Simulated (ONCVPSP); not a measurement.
LDA (Perdew-Wang 92) ONCV dataset for Yb (Z = 70), scalar-relativistic all-electron reference.

Input for ONCVPSP 4.0.1:

```
# ATOM AND REFERENCE CONFIGURATION
# atsym  z   nc   nv     iexc    psfile
  Yb 70.00    9    4  -001012      upf
#
#   n    l    f
    1    0    2.00
    2    0    2.00
    2    1    6.00
    3    0    2.00
    3    1    6.00
    3    2   10.00
    4    0    2.00
    4    1    6.00
    4    2   10.00
    4    3   14.00
    5    0    2.00
    5    1    6.00
    6    0    2.00
#
# PSEUDOPOTENTIAL AND OPTIMIZATION
# lmax
    3
#
#   l,   rc,      ep,       ncon, nbas, qcut
    0    1.90    0.00    4    7    7.00
    1    2.20    0.00    4    8    5.40
    2    2.15    0.02    4    8    4.50
    3    0.75    0.00    4    8   21.50
#
# LOCAL POTENTIAL
# lloc, lpopt,  rc(5),   dvloc0
    4    3    0.60   -1.00
#
# VANDERBILT-KLEINMAN-BYLANDER PROJECTORs
# l, nproj, debl
    0    2    0.40
    1    1    2.10
    2    2    2.60
    3    2    0.80
#
# MODEL CORE CHARGE
# icmod, fcfact, rcfact
    1    0.30    0.00
#
# LOG DERIVATIVE ANALYSIS
# epsh1, epsh2, depsh
   -4.00    5.00    0.02
#
# OUTPUT GRID
# rlmax, drl
    6.00    0.01
#
# TEST CONFIGURATIONS
# ncnf
    4
# nvcnf
#   n    l    f
    4
    4    3   14.00
    5    0    2.00
    5    1    6.00
    6    0    1.00
#
    4
    4    3   14.00
    5    0    2.00
    5    1    6.00
    6    0    0.00
#
    4
    4    3   13.00
    5    0    2.00
    5    1    6.00
    6    0    0.00
#
    5
    4    3   13.00
    5    0    2.00
    5    1    6.00
    6    0    2.00
    5    2    1.00
#
```

Command:

```bash
oncvpsp.x < Yb.dat > Yb.out
```

The program printed (shortened: citation, most of the input echo, consistency checks and plot data are left out):

```
ONCVPSP  (Optimized Norm-Conservinng Vanderbilt PSeudopotential)
scalar-relativistic version 4.0.1

LXC   Exchange
LXC     Slater exchange (LDA)
LXC     [1] P. A. M. Dirac,  Math. Proc. Cambridge Philos. Soc. 26, 376 (1930)
LXC   Correlation
LXC     Perdew & Wang (LDA)

sratom123: lschfb convergence ERROR n,l,iter=   4   3   2
```

The run stopped because the all-electron bound-state solver failed for one shell.

The run took about 0.03 s on one core of a shared server CPU.
